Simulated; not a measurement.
Reactions of CH₄O₃Si (`O=C(O)O[SiH3]`).

Gas-phase electronic energies from the program, PBE0-D4/def2-TZVP geometries. CCSD(T)/CBS is the MP2 limit (def2-TZVPP, def2-QZVPP) plus CCSD(T) − MP2 in def2-TZVPP, frozen cores. This one scheme is used for every species. Elements past krypton have def2 core potentials. For In, Se outer-core shells are correlated without core-valence functions, which leaves a few kJ/mol of doubt a bond. Scalar relativity is left out up to krypton. One conformer a species, not always the lowest.

Question: Order these by ΔE at CCSD(T)/CBS, lowest first. (Best estimate.)
A. `O=C(O)O[SiH3]` + `NC[SeH]` → `NC([SiH3])[SeH]` + `O=C(O)O`
B. `O=C(O)O[SiH3]` → `O[SiH]1OCO1`
C. `O=C(O)O[SiH3]` + `[CH3][In]([NH2])[OH]` → `[CH3][In]([NH2])[O][SiH3]` + `O=C(O)O`
D. `O=C(O)O[SiH3]` → `O=C(O)O` + `[SiH2]`
E. `O=C(O)O[SiH3]` + `BNC=C` → `BN([SiH3])C=C` + `O=C(O)O`
F. `O=C(O)O[SiH3]` + H₂S → `O=C(S)O[SiH3]` + H₂O
G. `O=C(O)O[SiH3]` + `CC=N` → `C/C=N/C(=O)O` + silanol
H. `O=C(O)O[SiH3]` → silanol + carbon dioxide

Answer: B (-150.9 kJ/mol), C (-30.6 kJ/mol), H (-11.6 kJ/mol), G (+5.2 kJ/mol), F (+20.4 kJ/mol), E (+48.9 kJ/mol), A (+93.2 kJ/mol), D (+317.7 kJ/mol).

Largest T1 diagnostic: 0.018, for `O=C=O`.

Wall-clock times of runs on species here: PBE0-D4/def2-TZVP vibrational analysis (16 runs), 0.8 s to 5.3 min each. They ran on 2 to 4 threads of various AMD EPYC, Arm Neoverse and Intel Xeon processors (where recorded), plus one NVIDIA H100 GPU for 2 of the runs. Some shared hosts and GPUs; development build.
